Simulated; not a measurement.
Reactions of `O=C=NC[SiH3]`.

Isolated molecules relaxed with PBE0-D4/def2-TZVP; ΔE leaves out vibrations. CCSD(T)/CBS adds triple-zeta CCSD(T) − MP2 to the extrapolated MP2 energy (def2 sets, frozen cores). This one scheme is used for every species. DFT in def2-TZVPP. Open shells (•) are unrestricted, without spin–orbit coupling. One conformer a species, not always the lowest.

```csv
reaction,CCSD(T)/CBS(def2) (kJ/mol)
`O=C=NC[SiH3]` + `OB(O)O` → `OB(O)OC[SiH3]` + `N=C=O`,42
`O=C=NC[SiH3]` → `NC1=C[SiH2]O1`,-47
`O=C=NC[SiH3]` → `[CH2][SiH3]`• + `[N]=C=O`•,?
`O=C=NC[SiH3]` + H₂O → `O=C=NCO` + SiH₄,57
`O=C=NC[SiH3]` → `[CH2]` (triplet) + `O=C=N[SiH3]`,303
```

**Question.** Fill in the missing values. (Best estimate.)

**Answer.** The program gave: `O=C=NC[SiH3]` → `[CH2][SiH3]`• + `[N]=C=O`•: +382.8 kJ/mol.

Largest T1 diagnostic: 0.026, for `[N]=C=O`•, so its coupled-cluster energy is less sure.

Wall-clock times of runs on species here: PBE0-D4/def2-TZVP vibrational analysis (10 runs), 0.8 s to 2.3 min each. They ran on 2 to 4 threads of various AMD EPYC and Arm Neoverse processors (where recorded). Some shared hosts; development build.
